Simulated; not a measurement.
The lanthanum ion La2+, 55 electrons, occupied as [Xe] 5d1.

Method: scalar-relativistic Kohn-Sham, BLYP, spin-unpolarised, spherical densities, finite nucleus; Fermi nuclear charge, rms radius 4.855 fm; computed with a radial shooting solver on a logarithmic mesh with Libxc functionals.

Energy parts (eV):
part                      energy
total                 -231106.99
kinetic                244446.76
electron-nucleus      -558551.55
Hartree                 88535.75
exchange-correlation    -5537.95

Orbitals (lengths in bohr, moments of r in powers of bohr; r(90%) holds 90 % of the orbital's charge):
| orbital | occ. | eigenvalue (eV) | <r^4> | r(90%) |
|---|---|---|---|---|
| 1s | 2 | -38766.27 | 1.918e-06 | 0.0452 |
| 2s | 2 | -6181.992 | 0.0003185 | 0.166 |
| 2p | 6 | -5542.687 | 0.0002325 | 0.153 |
| 3s | 2 | -1331.918 | 0.01308 | 0.419 |
| 3p | 6 | -1127.759 | 0.01368 | 0.424 |
| 3d | 10 | -834.2131 | 0.01146 | 0.407 |
| 4s | 2 | -278.8475 | 0.3390 | 0.940 |
| 4p | 6 | -212.4455 | 0.4462 | 1.01 |
| 4d | 10 | -116.3613 | 0.7606 | 1.15 |
| 5s | 2 | -51.3659 | 10.70 | 2.23 |
| 5p | 6 | -34.7169 | 19.88 | 2.60 |
| 4f | 0 | -16.8308 | 8.261 | 2.00 |
| 5d | 1 | -14.6118 | 103.7 | 3.96 |
| 6s | 0 | -13.6652 | 349.3 | 5.33 |

The highest occupied level is 5d at -14.612 eV. The configuration is held as typed, so some empty levels lie below it. The electron density at the nucleus is 3.649e+05 e/bohr^3 (large components only). The density falls to 0.001 e/bohr^3 at r = 3.95 bohr.

Run time: the calculation behind this took 0.13 s on one thread (processor not recorded).
